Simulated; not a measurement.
Initial-state core-level shifts of neutral astatine when its valence configuration changes from [Hg] 6p5. Calculated with a radial shooting solver on a logarithmic mesh with Libxc functionals: scalar-relativistic Kohn-Sham, PBE, spin-polarised, spherical densities, finite nucleus; open shells are filled with parallel spins first (spin-orbit coupling, left out, can overturn this in heavy ions); Fermi nuclear charge, rms radius 5.5391 fm. Shifts are changes of the shell-averaged eigenvalues in eV (positive: less bound); the change of the density at the nucleus, which sets a Mossbauer isomer shift, is in e/bohr^3, on a base of 3.807e+06.

[
 {"valence": "[Xe] 4f13 5d10 6s2 6p6", "2p": "-24.434", "3p": "-26.889", "3d": "-26.779", "4p": "-22.089", "density at nucleus": "+398.4"},
 {"valence": "[Xe] 4f14 5d9 6s2 6p6", "2p": "-6.976", "3p": "-6.811", "3d": "-6.854", "4p": "-6.622", "density at nucleus": "+114.7"},
 {"valence": "[Xe] 4f14 5d10 6s1.5 6p5.5", "2p": "-0.862", "3p": "-0.872", "3d": "-0.871", "4p": "-0.872", "density at nucleus": "-225.7"},
 {"valence": "[Xe] 4f14 5d10 6s1 6p6", "2p": "-1.715", "3p": "-1.734", "3d": "-1.732", "4p": "-1.734", "density at nucleus": "-454.8"},
 {"valence": "[Xe] 4f14 5d9.5 6s2 6p5.5", "2p": "-3.480", "3p": "-3.400", "3d": "-3.421", "4p": "-3.309", "density at nucleus": "+57.0"},
 {"valence": "[Xe] 4f13.5 5d10 6s1.5 6p6", "2p": "-12.965", "3p": "-14.196", "3d": "-14.139", "4p": "-11.849", "density at nucleus": "-39.0"}
]

Time and hardware: 7 timed runs behind this needed 0.19 to 0.21 s of wall time each (median 0.21 s), on one thread (processor not recorded).
